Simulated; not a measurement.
Results of a calculation; reference values are marked as such.
Question: These are the eigenvalues of the occupied orbitals of an atom or ion with whole-number occupations (eV). Code: a radial shooting solver on a logarithmic mesh with Libxc functionals. Model: Dirac Kohn-Sham, Slater X-alpha with alpha = 0.879, spin-unpolarised, spherical densities, point nucleus.

| orbital | eigenvalue |
|---|---|
| 1s1/2 | -110063.0 |
| 2s1/2 | -20437.35 |
| 2p1/2 | -19710.16 |
| 2p3/2 | -16255.20 |
| 3s1/2 | -5136.999 |
| 3p1/2 | -4803.982 |
| 3p3/2 | -4010.927 |
| 3d3/2 | -3476.295 |
| 3d5/2 | -3313.086 |
| 4s1/2 | -1299.064 |
| 4p1/2 | -1149.255 |
| 4p3/2 | -943.9284 |
| 4d3/2 | -702.9932 |
| 4d5/2 | -664.8387 |
| 4f5/2 | -347.7353 |
| 4f7/2 | -337.9136 |
| 5s1/2 | -289.1746 |
| 5p1/2 | -231.6557 |
| 5p3/2 | -183.9652 |
| 5d3/2 | -99.4046 |
| 5d5/2 | -92.3093 |
| 6s1/2 | -47.7949 |
| 6p1/2 | -30.9258 |
| 6p3/2 | -22.6462 |
| 7s1/2 | -4.6843 |
| 6d3/2 | -3.9649 |

Which element is it, and in what charge state? The configuration may be excited. Open shells, if any, fill j = l - 1/2 first.

Answer: Z = 90, thorium, charge 0: Th in [Rn] 6d2 7s2. The list shows which subshells hold electrons but not how many an open one holds; the 1s level, -4044.7 hartree, gives Z - s = 89.9 by -(Z - s)^2/2, which with screening and relativity narrows Z to a few neighbours, and the depths of the outer levels then fix element, charge and occupations together.

Cost: the calculation behind this took 0.25 s of wall time on one thread (processor not recorded).
